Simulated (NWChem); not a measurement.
System: InNH4Cl2; SMILES of its parts N.[Cl][InH][Cl]

Parts of the log:

```
             Northwest Computational Chemistry Package (NWChem) 7.3.0
             --------------------------------------------------------

 C1  symmetry detected

                             Geometry "geometry" -> ""
                             -------------------------

 Output coordinates in angstroms (scale by  1.889725989 to convert to a.u.)

  No.       Tag          Charge          X              Y              Z
 ---- ---------------- ---------- -------------- -------------- --------------
    1 In                  49.0000    -0.13772740     0.00037790     0.50824847
    2 H                    1.0000    -0.76655235    -0.00070105     2.10121702
    3 Cl                  17.0000     0.78689816     1.96832406    -0.45943845
    4 Cl                  17.0000     0.78868763    -1.96738240    -0.45851894
    5 N                    7.0000    -1.86124683    -0.00306287    -1.05561188
    6 H                    1.0000    -1.70693428     0.82351439    -1.63659893
    7 H                    1.0000    -2.83108381    -0.00476615    -0.74078265
    8 H                    1.0000    -1.70301751    -0.83113239    -1.63345189

 Effective nuclear repulsion energy (a.u.)     600.7060240592

                                 NWChem DFT Module
                                 -----------------

 Summary of "ao basis" -> "ao basis" (spherical)
 ------------------------------------------------------------------------------
       Tag                 Description            Shells   Functions and Types
 ---------------- ------------------------------  ------  ---------------------
 In                         def2-svp                10       26   4s4p2d
 H                          def2-svp                 3        5   2s1p
 Cl                         def2-svp                 8       18   4s3p1d
 N                          def2-svp                 6       14   3s2p1d

            General Information
            -------------------
          SCF calculation type: DFT
          Wavefunction type:  closed shell.
          No. of atoms     :     8
          No. of electrons :    66
           Alpha electrons :    33
            Beta electrons :    33
          Charge           :     0
          Spin multiplicity:     1
          Use of symmetry is: off; symmetry adaption is: off
          Maximum number of iterations: 200
          AO basis - number of functions:    96
                     number of shells:    44
          Convergence on energy requested:  1.00D-06
          Convergence on density requested:  1.00D-05
          Convergence on gradient requested:  5.00D-04

              XC Information
              --------------
                      r^2SCAN Method XC Functional
               r^2SCAN metaGGA Exchange Functional  1.000
                     r^2SCAN Correlation Potential  1.000

             Grid Information
             ----------------
          Grid used for XC integration:  medium
          Radial quadrature: Mura-Knowles
          Angular quadrature: Lebedev.
          Tag              B.-S. Rad. Rad. Pts. Rad. Cut. Ang. Pts.
          ---              ---------- --------- --------- ---------
          In                  1.55      123          10.0       590
          H                   0.35       45          11.0       434
          Cl                  1.00       88          11.0       590
          N                   0.65       49          10.0       434
          Grid pruning is: on
          Number of quadrature shells:   528
          Spatial weights used:  Erf1

      Superposition of Atomic Density Guess
      -------------------------------------

 Sum of atomic energies:       -1192.93863792

      Non-variational initial energy
      ------------------------------

 Total energy =   -1164.875763
 1-e energy   =   -2318.827951
 2-e energy   =     833.778783
 HOMO         =      -0.371009
 LUMO         =       0.002952

   convergence    iter        energy       DeltaE   RMS-Dens  Diis-err
 ---------------- ----- ----------------- --------- --------- ---------
 d= 0,ls=0.0,diis     1  -1167.4044565703 -1.49D+03  1.68D-02  4.59D-01
  Resetting Diis
 d= 0,ls=0.0,diis     2  -1167.3714878410  3.30D-02  1.05D-02  5.82D-01
 d= 0,ls=0.0,diis     3  -1167.4641328437 -9.26D-02  4.91D-03  3.44D-02
 d= 0,ls=0.0,diis     4  -1167.4569957981  7.14D-03  3.09D-03  7.91D-02
 d= 0,ls=0.0,diis     5  -1167.4691483255 -1.22D-02  1.28D-04  1.98D-04
 d= 0,ls=0.0,diis     6  -1167.4691688692 -2.05D-05  5.23D-05  4.94D-05
 d= 0,ls=0.0,diis     7  -1167.4691740430 -5.17D-06  1.34D-05  3.43D-06
 d= 0,ls=0.0,diis     8  -1167.4691744565 -4.14D-07  1.25D-05  2.56D-07
 d= 0,ls=0.0,diis     9  -1167.4691744126  4.39D-08  7.51D-06  5.36D-07

         Total DFT energy =    -1167.469174412582
      One electron energy =    -2322.101898141570
           Coulomb energy =      916.134340727502
    Exchange-Corr. energy =      -81.675021703353
 Nuclear repulsion energy =      320.173404704839

 Numeric. integr. density =       65.999997284547

                       DFT Final Molecular Orbital Analysis
                       ------------------------------------

 Vector   31  Occ=2.000000D+00  E=-2.611331D-01
              MO Center=  7.6D-01, -8.1D-04, -4.5D-01, r^2= 4.9D+00
   Bfn.  Coefficient  Atom+Function         Bfn.  Coefficient  Atom+Function
  ----- ------------  ---------------      ----- ------------  ---------------
    42      0.344771  3 Cl px                60     -0.345355  4 Cl px
    44      0.311838  3 Cl pz                62     -0.311629  4 Cl pz
    39      0.241814  3 Cl px                57     -0.242220  4 Cl px
    41      0.221192  3 Cl pz                59     -0.221029  4 Cl pz
    36      0.143008  3 Cl px                54     -0.143249  4 Cl px

 Vector   32  Occ=2.000000D+00  E=-2.563857D-01
              MO Center=  5.7D-01,  3.0D-02, -1.5D-01, r^2= 5.3D+00
   Bfn.  Coefficient  Atom+Function         Bfn.  Coefficient  Atom+Function
  ----- ------------  ---------------      ----- ------------  ---------------
    44      0.381034  3 Cl pz                62      0.376586  4 Cl pz
    41      0.276363  3 Cl pz                59      0.273193  4 Cl pz
    28     -0.213666  2 H  s                 27     -0.167560  2 H  s
    42     -0.164031  3 Cl px                38      0.162302  3 Cl pz
    56      0.160438  4 Cl pz                60     -0.159193  4 Cl px

 Vector   33  Occ=2.000000D+00  E=-2.557080D-01
              MO Center=  7.6D-01, -3.1D-02, -4.3D-01, r^2= 5.0D+00
   Bfn.  Coefficient  Atom+Function         Bfn.  Coefficient  Atom+Function
  ----- ------------  ---------------      ----- ------------  ---------------
    61      0.346995  4 Cl py                43      0.344587  3 Cl py
    58      0.248346  4 Cl py                40      0.246602  3 Cl py
    62     -0.236602  4 Cl pz                44      0.228329  3 Cl pz
    60      0.213293  4 Cl px                42     -0.210008  3 Cl px
    59     -0.167983  4 Cl pz                41      0.161988  3 Cl pz

 Vector   34  Occ=0.000000D+00  E=-4.274075D-02
              MO Center=  1.6D-01,  1.4D-03,  4.9D-01, r^2= 4.5D+00
   Bfn.  Coefficient  Atom+Function         Bfn.  Coefficient  Atom+Function
  ----- ------------  ---------------      ----- ------------  ---------------
     3      0.835274  1 In s                  4      0.559571  1 In s
    28     -0.482161  2 H  s                  1     -0.400674  1 In s
    43      0.330241  3 Cl py                61     -0.329938  4 Cl py
    70     -0.266318  5 N  s                 27     -0.255271  2 H  s
    35     -0.190700  3 Cl s                 53     -0.190200  4 Cl s

 Vector   35  Occ=0.000000D+00  E=-1.410248D-02
              MO Center= -9.9D-01, -4.0D-04,  1.9D-02, r^2= 6.2D+00
   Bfn.  Coefficient  Atom+Function         Bfn.  Coefficient  Atom+Function
  ----- ------------  ---------------      ----- ------------  ---------------
    70      0.807261  5 N  s                 14      0.535651  1 In px
    11      0.399556  1 In px                88     -0.359119  7 H  s
    69      0.282267  5 N  s                  4     -0.275652  1 In s
    16      0.250522  1 In pz                83     -0.225504  6 H  s
    93     -0.224571  8 H  s                 42     -0.164849  3 Cl px

 Vector   36  Occ=0.000000D+00  E= 2.374471D-02
              MO Center= -3.3D-01,  6.6D-04,  8.0D-01, r^2= 5.6D+00
   Bfn.  Coefficient  Atom+Function         Bfn.  Coefficient  Atom+Function
  ----- ------------  ---------------      ----- ------------  ---------------
    15      0.940536  1 In py                12      0.466367  1 In py
    35     -0.357869  3 Cl s                 53      0.358631  4 Cl s
    44     -0.192197  3 Cl pz                62      0.192145  4 Cl pz
    83     -0.169306  6 H  s                 42      0.166768  3 Cl px
    60     -0.166625  4 Cl px                93      0.166209  8 H  s

     Multipole analysis of the density
     ---------------------------------

     L   x y z        total         alpha         beta         nuclear
     -   - - -        -----         -----         ----         -------
     0   0 0 0      0.000000    -33.000000    -33.000000     66.000000

[...]

                         DFT ENERGY GRADIENTS

    atom               coordinates                        gradient
                 x          y          z           x          y          z
   1 In     -0.260267   0.000714   0.960450    0.000842   0.000001  -0.001578
   2 H      -1.448574  -0.001325   3.970724   -0.000180  -0.000017   0.000455
   3 Cl      1.487022   3.719593  -0.868213   -0.000398  -0.000672   0.000496
   4 Cl      1.490404  -3.717814  -0.866475   -0.000418   0.000687   0.000507
   5 N      -3.517246  -0.005788  -1.994817   -0.001060   0.000002  -0.001581
   6 H      -3.225638   1.556217  -3.092724   -0.000022  -0.000899   0.000826
   7 H      -5.349973  -0.009007  -1.399876    0.001245  -0.000000   0.000029
   8 H      -3.218236  -1.570612  -3.086776   -0.000010   0.000899   0.000846
```

Level: r2SCAN/def2-SVP with def2 effective core potentials on In. The geometry was optimised at PBE0/def2-SVP. Not confirmed as a minimum by frequencies. def2 effective core potentials on In; no spin-orbit coupling.

Which NWChem input produces such a log?

One answer among several that fit: the input that was run:
```
start job
memory heap 200 mb stack 900 mb global 1100 mb
geometry units angstroms noautoz
  In    -0.154486    -0.003109     0.522777
  H     -0.584188    -0.146200     2.174398
  Cl     0.548255     2.074607    -0.401027
  Cl     0.742683    -1.845855    -0.687322
  N     -2.053085    -0.001280    -0.823146
  H     -2.011168     0.869600    -1.356437
  H     -2.976204    -0.079507    -0.397193
  H     -1.925954    -0.778640    -1.474440
end
basis spherical
  * library def2-svp
end
ecp
  In library def2-ecp
end
dft
  xc r2scan
  iterations 200
  convergence diis 3
end
task dft gradient
```
